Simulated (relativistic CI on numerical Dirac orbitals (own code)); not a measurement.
Computed by Dirac-Coulomb-Breit CI, separate exchange-only KLI orbitals for each configuration, QED by a radiative potential, unscaled Slater integrals (own radial code, finite nucleus).

The strongest absorption lines from the ground level of an ion, among the configurations computed and to levels below about 30800 eV (vacuum wavelength in nm, gf): 0.05283 (1.1), 0.05284 (1.4), 0.05294 (0.45), 0.05598 (0.56), 0.06944 (1.4), 0.06969 (2.1), 0.06969 (2.7), 0.18340 (0.49).

Which ion is it?
A. Lv107+
B. Fm93+
C. Hs99+
D. Fm91+

D. Fm91+ has 9 electrons and the ground level 2s2 2p5 2P°_3/2; the strongest line goes to 2s2 2p4 3d 2D_5/2. The pattern of lines fixes the number of electrons, and along that sequence the line energies rise steadily with the charge (about as its square where n changes within one kind of shell, about linearly where n is kept but much faster in heavy ions where fine structure, which grows about as Z⁴, sets the gap, and irregularly where shells cross), which fixes Z. Configurations outside the model, such as inner-shell arrays, can give stronger lines. At this charge energies of transitions that change n are usually good to better than 1 %, and those within a shell (Δn = 0) to a few per cent.

LS names give the leading component of a level, which can be under half, so a name can repeat, a term be missing and a line seem to break the LS rules.

The run behind this took 0.48 s of wall time on one thread (processor not recorded).
